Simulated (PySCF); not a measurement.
# Electronic absorption of C5H13PSe

Species: C5H13PSe.
SMILES: `CC[C@@H](C)[P@@H](C)=[Se]`

Level of theory: TDDFT B3LYP/def2-SVPD, vertical, gas phase, core orbitals frozen in the response (PySCF 2.14.0, density-fitted response routines). One conformer (not necessarily the lowest) at the PBE0-D3(BJ)/def2-SVP geometry, without solvent, vibrations or thermal averaging. Relativistic effects, spin–orbit coupling among them, are left out although an element past zinc is present. Torsions of this conformer, `[CH3:1][CH2:2][C@@H:3]([CH3:4])[P@@H:5]([CH3:6])=[Se:7]`: C1–C2–C3–C4 178°, C2–C3–P5–C6 179°.

List the vertical singlet excitations with oscillator strengths and describe the spectrum.

```csv
state,E (eV),λ (nm),f,"main configurations (H = HOMO, L = LUMO)"
S1,4.73,262.2,0.0018,"H→L (72%), H→L+1 (22%)"
S2,4.84,256.4,0.022,"H-1→L (47%), H-1→L+1 (45%)"
S3,4.99,248.6,0.042,"H→L+1 (59%), H→L (16%), H-1→L+1 (13%)"
S4,5.04,245.9,0.044,"H-1→L (39%), H-1→L+1 (35%), H→L+1 (10%)"
S5,5.46,227.2,0.0042,"H-1→L+2 (76%), H→L+2 (11%)"
S6,5.55,223.6,0.021,"H→L+2 (69%), H-1→L+2 (16%)"
S7,5.72,216.6,0.0036,"H-1→L+3 (59%), H→L+3 (24%)"
S8,5.78,214.3,0.019,"H→L+3 (54%), H-1→L+3 (21%), H-1→L+4 (9%)"
S9,5.86,211.4,0.0073,"H→L+4 (68%), H-1→L+4 (17%)"
S10,5.97,207.8,0.039,"H-1→L+4 (58%), H→L+4 (22%)"
```

Triplets, Tamm–Dancoff:

```
state  E (eV)  λ (nm)  main configurations (H = HOMO, L = LUMO)
   T1    4.32   287.1   H-1→L+1 (31%), H-1→L (27%), H→L+1 (21%)
   T2    4.34   285.5     H→L+1 (37%), H→L (20%), H-1→L+1 (20%)
   T3    4.75   261.1  H-1→L (41%), H-1→L+1 (30%), H-1→L+3 (8%)
   T4    4.82   257.1        H→L (52%), H→L+1 (24%), H-1→L (9%)
```

The lowest singlet comes at 262 nm (456 kJ/mol) in the ultraviolet; it is very weak; its leading configuration is HOMO→LUMO (72%). The strongest level in the table is S4 at 5.04 eV (246 nm, f = 0.044). Löwdin shares by element: HOMO (one of a set within 0.03 eV) selenium 76%, phosphorus 13%; LUMO selenium 21%, hydrogen 18% or more, phosphorus 14%, carbon 9% or more (atoms not listed hold the other 37%). Orbital energies (eV): HOMO-3 -9.28, HOMO-2 -8.87, HOMO-1 -5.82, HOMO -5.80, LUMO -0.12, LUMO+1 0.08, LUMO+2 0.45. The listed states span 1.24 eV, and the widest gap between neighbours is 0.42 eV (S4 to S5). Of the 10 states listed, 6 reach f = 0.01 and none stays under 0.0005. The vertical ionisation energy (ΔSCF) is 7.98 eV, 2.01 eV above S10. Singlets were solved by full linear response, triplets in the Tamm–Dancoff approximation.

The run took 7.4 min (grids of density and orbitals included) on Arm Neoverse V2, one thread, shared host with 96 logical CPUs at a one-minute load of 68, and the process peaked at 1.1 GiB of memory.
